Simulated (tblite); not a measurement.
Record of a relaxation.

Species: C5H9BOSi.
Numbering: `[CH2:1]=[C:2]1[CH2:3][O:4][BH:5][SiH2:6][C:7]1=[CH2:8]` (hydrogens: H9, H10 on C1; H11, H12 on C3; H13 on B5; H14, H15 on Si6; H16, H17 on C8)

Computed with GFN2-xTB (tblite), gas phase: L-BFGS steps from a force-field or distance-geometry start until the largest atomic force falls under 0.01 eV/Å. 6 of its 100 geometries are shown.

Step 0: E = -605.5867 eV, largest atomic force 3.760 eV/Å
```
atom  x, y, z in Å  |  force x, y, z in eV/Å
C1      2.037   -0.447   -0.810   -0.422   0.039   0.119
C2      0.853   -0.414   -0.203    0.369   1.285   0.022
C3      0.114   -1.651    0.188    0.144  -0.054   0.823
O4     -1.063   -1.862   -0.531   -3.222   1.623   1.061
B5     -2.167   -0.962   -0.107    1.994  -1.185  -2.595
Si6    -1.607    0.838    0.390   -1.143  -0.671   1.116
C7      0.229    0.886    0.152    0.749  -0.579  -0.275
C8      0.953    1.992    0.288    0.081   0.219   0.013
H9      2.586    0.439   -1.086   -0.084  -0.209  -0.041
H10     2.448   -1.395   -1.041    0.547  -0.498  -0.286
H11    -0.184   -1.543    1.266    0.663  -0.308  -0.453
H12     0.774   -2.519    0.038   -0.256   0.027   0.133
H13    -3.204   -1.030   -0.684    0.355  -0.783   0.264
H14    -2.308    1.843   -0.399    0.042   0.295  -0.020
H15    -1.933    0.949    1.839    0.164   0.528  -0.026
H16     0.430    2.905    0.551    0.489  -0.050  -0.090
H17     2.034    1.984    0.139   -0.470   0.323   0.235
```

Step 20: E = -606.5186 eV, largest atomic force 0.074 eV/Å
```
atom  x, y, z in Å  |  force x, y, z in eV/Å
C1      1.997   -0.489   -0.837    0.003  -0.036  -0.055
C2      0.839   -0.391   -0.189   -0.004   0.010   0.066
C3      0.120   -1.647    0.248    0.000   0.008   0.007
O4     -1.156   -1.850   -0.340   -0.020   0.068   0.014
B5     -2.115   -0.930   -0.336    0.048  -0.050  -0.006
Si6    -1.690    0.847    0.392   -0.040   0.057  -0.026
C7      0.202    0.886    0.149   -0.010   0.017   0.015
C8      0.911    2.002    0.305    0.002   0.004   0.008
H9      2.554    0.375   -1.154   -0.046  -0.011  -0.031
H10     2.427   -1.447   -1.072    0.050  -0.025  -0.028
H11    -0.010   -1.622    1.340    0.043  -0.004  -0.023
H12     0.724   -2.522   -0.015   -0.032  -0.011   0.044
H13    -3.110   -1.304   -0.839   -0.016   0.016  -0.024
H14    -2.225    2.054   -0.265    0.023  -0.044   0.003
H15    -1.886    1.087    1.838   -0.024  -0.045   0.010
H16     0.426    2.930    0.553    0.001   0.024  -0.012
H17     1.985    2.032    0.211    0.023   0.022   0.037
```

Step 40: E = -606.5356 eV, largest atomic force 0.068 eV/Å
```
atom  x, y, z in Å  |  force x, y, z in eV/Å
C1      1.925   -0.491   -0.921    0.016  -0.002   0.023
C2      0.841   -0.390   -0.156    0.009   0.004   0.021
C3      0.130   -1.632    0.329    0.044   0.011  -0.004
O4     -1.119   -1.860   -0.313    0.012   0.040   0.054
B5     -2.070   -0.936   -0.388    0.013  -0.008  -0.004
Si6    -1.681    0.844    0.357    0.014   0.007  -0.002
C7      0.223    0.893    0.191   -0.005   0.000  -0.050
C8      0.943    2.001    0.356   -0.024  -0.014   0.021
H9      2.425    0.384   -1.301   -0.003  -0.042  -0.016
H10     2.352   -1.446   -1.185   -0.014   0.026  -0.016
H11    -0.038   -1.563    1.413   -0.008   0.024  -0.033
H12     0.748   -2.513    0.129   -0.008  -0.036   0.001
H13    -3.042   -1.317   -0.930   -0.002   0.009  -0.023
H14    -2.177    2.078   -0.269   -0.025  -0.007  -0.026
H15    -1.951    1.005    1.801    0.003   0.008   0.031
H16     0.462    2.942    0.566    0.015  -0.006   0.038
H17     2.022    2.016    0.310   -0.037  -0.016  -0.013
```

Step 59: E = -606.5400 eV, largest atomic force 0.018 eV/Å
```
atom  x, y, z in Å  |  force x, y, z in eV/Å
C1      1.907   -0.496   -0.953   -0.013   0.003  -0.005
C2      0.841   -0.387   -0.166    0.010   0.001  -0.001
C3      0.139   -1.619    0.352    0.004   0.001  -0.001
O4     -1.103   -1.861   -0.297    0.011  -0.005  -0.004
B5     -2.054   -0.940   -0.397   -0.008   0.014   0.007
Si6    -1.683    0.843    0.352    0.004  -0.001   0.002
C7      0.221    0.895    0.188   -0.002  -0.003   0.000
C8      0.947    1.992    0.387   -0.002   0.000   0.005
H9      2.393    0.372   -1.363    0.005  -0.005  -0.003
H10     2.324   -1.452   -1.220   -0.001   0.007   0.001
H11    -0.040   -1.512    1.431   -0.004  -0.008  -0.003
H12     0.756   -2.507    0.184   -0.004   0.000   0.001
H13    -3.007   -1.317   -0.975    0.000  -0.007   0.010
H14    -2.196    2.060   -0.295    0.001   0.002  -0.008
H15    -1.956    1.017    1.796    0.003   0.003  -0.012
H16     0.478    2.929    0.632   -0.001   0.000   0.000
H17     2.026    1.996    0.333   -0.005  -0.003   0.008
```

Step 79: E = -606.5421 eV, largest atomic force 0.038 eV/Å
```
atom  x, y, z in Å  |  force x, y, z in eV/Å
C1      1.889   -0.487   -0.994   -0.010   0.008   0.011
C2      0.840   -0.383   -0.184    0.015   0.000   0.002
C3      0.153   -1.616    0.351    0.006  -0.007   0.004
O4     -1.103   -1.871   -0.261    0.013  -0.027  -0.007
B5     -2.059   -0.956   -0.367    0.001   0.010   0.009
Si6    -1.682    0.855    0.306   -0.004   0.024   0.029
C7      0.225    0.895    0.189   -0.008  -0.001   0.002
C8      0.952    1.976    0.454    0.008   0.000   0.001
H9      2.371    0.384   -1.404   -0.006   0.009  -0.012
H10     2.296   -1.442   -1.280    0.011   0.003   0.005
H11     0.001   -1.505    1.433    0.002  -0.020  -0.002
H12     0.771   -2.502    0.171   -0.003   0.000   0.007
H13    -3.027   -1.359   -0.899   -0.017  -0.002  -0.007
H14    -2.170    2.038   -0.418   -0.008   0.009  -0.006
H15    -1.977    1.107    1.735   -0.015   0.002  -0.027
H16     0.481    2.910    0.710    0.006  -0.004   0.010
H17     2.032    1.968    0.448    0.011  -0.002  -0.020
```

Step 99: E = -606.5449 eV, largest atomic force 0.009 eV/Å
```
atom  x, y, z in Å  |  force x, y, z in eV/Å
C1      1.860   -0.452   -1.043   -0.002   0.000  -0.005
C2      0.833   -0.378   -0.203    0.002   0.002   0.007
C3      0.183   -1.627    0.342    0.002  -0.002   0.003
O4     -1.109   -1.887   -0.189   -0.004  -0.004   0.000
B5     -2.067   -0.975   -0.295    0.001  -0.004   0.000
Si6    -1.687    0.883    0.236    0.002   0.001   0.003
C7      0.223    0.891    0.211   -0.003  -0.003   0.007
C8      0.968    1.935    0.558   -0.003   0.002  -0.004
H9      2.311    0.434   -1.454    0.002   0.003   0.000
H10     2.278   -1.395   -1.354    0.002  -0.003  -0.003
H11     0.097   -1.544    1.433   -0.005  -0.001   0.006
H12     0.795   -2.504    0.106    0.006  -0.003  -0.006
H13    -3.065   -1.411   -0.744   -0.004   0.002  -0.007
H14    -2.114    1.982   -0.646   -0.003   0.000  -0.006
H15    -2.076    1.296    1.599    0.005   0.005   0.004
H16     0.516    2.867    0.855    0.005  -0.003  -0.001
H17     2.048    1.896    0.577   -0.004   0.005   0.001
```

Task: Summarise the path.

Result: The energy falls by 0.9582 eV from step 0 to step 99; nine tenths of that is first reached at step 9. It falls at every step. The largest force goes from 3.760 to 0.009 eV/Å. Among the bonds O4–B5 changes most, from 1.485 to 1.327 Å; the atoms move by 0.309 Å rms after alignment.

Task: Follow the three bonds and two angles with the largest change from start to end.

Result: 
```csv
step,E above end (eV),largest force (eV/Å),O4–B5 (Å),Si6–C7 (Å),C3–O4 (Å),B5–Si6–H15 (°),Si6–B5–H13 (°)
0,0.9582,3.760,1.485,1.852,1.396,104.7,115.3
4,0.2265,0.784,1.341,1.909,1.428,115.6,119.1
9,0.0864,0.493,1.322,1.910,1.424,119.3,126.8
13,0.0459,0.253,1.331,1.921,1.420,119.5,130.2
17,0.0320,0.196,1.323,1.911,1.416,119.1,129.5
22,0.0244,0.066,1.328,1.910,1.420,118.5,128.7
26,0.0210,0.079,1.326,1.909,1.419,117.2,128.4
30,0.0185,0.079,1.328,1.910,1.421,116.4,128.8
34,0.0166,0.080,1.326,1.910,1.420,116.1,128.8
39,0.0102,0.090,1.329,1.911,1.422,115.6,129.0
43,0.0080,0.044,1.327,1.910,1.422,115.5,129.2
47,0.0066,0.055,1.329,1.911,1.422,115.6,129.1
52,0.0054,0.035,1.327,1.911,1.421,116.0,129.2
56,0.0050,0.025,1.329,1.912,1.422,116.1,129.0
60,0.0049,0.022,1.328,1.912,1.421,116.3,129.0
65,0.0046,0.018,1.328,1.911,1.422,116.5,129.0
69,0.0044,0.024,1.327,1.912,1.421,116.6,129.0
73,0.0041,0.040,1.329,1.912,1.422,116.5,128.9
77,0.0031,0.034,1.327,1.911,1.421,116.7,129.0
82,0.0024,0.029,1.328,1.911,1.421,116.6,128.5
86,0.0014,0.037,1.328,1.911,1.422,116.8,128.3
90,0.0006,0.051,1.327,1.912,1.421,116.9,128.2
95,0.0001,0.015,1.327,1.910,1.421,117.3,128.0
99,0.0000,0.009,1.327,1.910,1.421,117.5,127.9
```

What follows is the cost of the whole relaxation. Hardware: one thread, Arm Neoverse N1 (aarch64), no GPU (shared host). Cost: 1.2 s of wall time.
